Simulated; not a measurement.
```yaml
crystal:
  periodic: [false, false, false]
  atoms:
    - {symbol: Ge, position_ang: [0.406071, 0.696579, 0.296252]}
    - {symbol: C, position_ang: [0.537486, 0.640615, 2.283408]}
    - {symbol: C, position_ang: [1.252127, -0.601668, 2.824697]}
    - {symbol: H, position_ang: [-0.494384, 0.706602, 2.690982]}
    - {symbol: H, position_ang: [1.058098, 1.568421, 2.608414]}
    - {symbol: H, position_ang: [1.312063, -0.599781, 3.933880]}
    - {symbol: H, position_ang: [0.730403, -1.537365, 2.528844]}
    - {symbol: H, position_ang: [2.292472, -0.680262, 2.443592]}
    - {symbol: C, position_ang: [2.250633, 0.805226, -0.448700]}
    - {symbol: C, position_ang: [2.303751, 0.828256, -1.979597]}
    - {symbol: H, position_ang: [2.825742, -0.058623, -0.050815]}
    - {symbol: H, position_ang: [2.727340, 1.716030, -0.023620]}
    - {symbol: H, position_ang: [3.344896, 0.896403, -2.360803]}
    - {symbol: H, position_ang: [1.855548, -0.088435, -2.420244]}
    - {symbol: H, position_ang: [1.746729, 1.692104, -2.400840]}
    - {symbol: C, position_ang: [-0.574330, 2.352863, -0.218644]}
    - {symbol: C, position_ang: [-2.025959, 2.393876, 0.269949]}
    - {symbol: H, position_ang: [-0.532073, 2.438575, -1.326136]}
    - {symbol: H, position_ang: [0.000919, 3.217574, 0.180500]}
    - {symbol: H, position_ang: [-2.541520, 3.331192, -0.029388]}
    - {symbol: H, position_ang: [-2.621726, 1.549664, -0.140191]}
    - {symbol: H, position_ang: [-2.092909, 2.325866, 1.376848]}
    - {symbol: Si, position_ang: [-0.730727, -1.252864, -0.532813]}
    - {symbol: C, position_ang: [0.490507, -2.704290, -0.675523]}
    - {symbol: C, position_ang: [-2.134699, -1.738557, 0.655172]}
    - {symbol: C, position_ang: [-1.466918, -0.890871, -2.248984]}
    - {symbol: H, position_ang: [-0.016184, -3.610369, -1.069944]}
    - {symbol: H, position_ang: [0.927942, -2.962266, 0.310760]}
    - {symbol: H, position_ang: [1.328463, -2.459784, -1.360527]}
    - {symbol: H, position_ang: [-1.744986, -1.958798, 1.670441]}
    - {symbol: H, position_ang: [-2.881574, -0.924065, 0.752078]}
    - {symbol: H, position_ang: [-2.664770, -2.644348, 0.292063]}
    - {symbol: H, position_ang: [-2.186179, -0.046862, -2.209085]}
    - {symbol: H, position_ang: [-0.675601, -0.622863, -2.978887]}
    - {symbol: H, position_ang: [-2.006633, -1.777787, -2.643155]}
basis:
  gaussian: {orbitals: def2-TZVP}
magnetization: {spin_polarized: true, initial_magnetization: 2}
hamiltonian: {xc: pbe0, dispersion: d4}
scf: {omitted_lower_state_checks: [starts]}
output: {orbitals: {seedname: orbitals}}
```

```sh
$ dft run in.yaml --threads 4 --pin off --events-out ev --progress --plain --max-ram 6963MiB
```

Question: Does this run fit into the memory that it is given?

Answer: No. It has 508 basis functions, and the program plans for 9 GiB where 7 GiB are given.

The PBE0-D4/def2-TZVP single point behind this (35 atoms in its input) lasted 16 s of wall time on 4 threads of Arm Neoverse V1. The host was shared with other jobs. The program was a development build.
